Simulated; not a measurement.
Bonds to the group Y in Y-Sn(N(CH3)2)3. All species are isolated molecules in the gas phase. Each species was relaxed from one start; no search for lower structures was made at this level. In the def2 sets, heavy atoms carry core potentials. Strings in code marks are SMILES.

Calculation: PBE0-D3(BJ)/def2-SVP. All candidates: neutral, multiplicity 1.

The hole reorganisation energy (four-point) is 0.902 eV. The LUMO comes out as -0.48 eV. The vertical ionisation energy (Delta-SCF) comes out as 7.02 eV.

Q: Name which member has these values.
(A) `C[N](C)[Sn]([CH3])([N](C)C)[N](C)C`
(B) `C=[CH][Sn]([N](C)C)([N](C)C)[N](C)C`
(C) `C[N](C)[Sn]([N](C)C)([N](C)C)[C](C)(C)C`
(D) `C[N](C)[Sn]([CH2]c1ccccc1)([N](C)C)[N](C)C`

A: B, `C=[CH][Sn]([N](C)C)([N](C)C)[N](C)C`. The others give `C[N](C)[Sn]([N](C)C)([N](C)C)[C](C)(C)C`: 0.928 eV, 0.39 eV, 6.96 eV; `C[N](C)[Sn]([CH2]c1ccccc1)([N](C)C)[N](C)C`: 1.126 eV, -0.37 eV, 6.94 eV; `C[N](C)[Sn]([CH3])([N](C)C)[N](C)C`: 0.982 eV, 0.51 eV, 7.09 eV
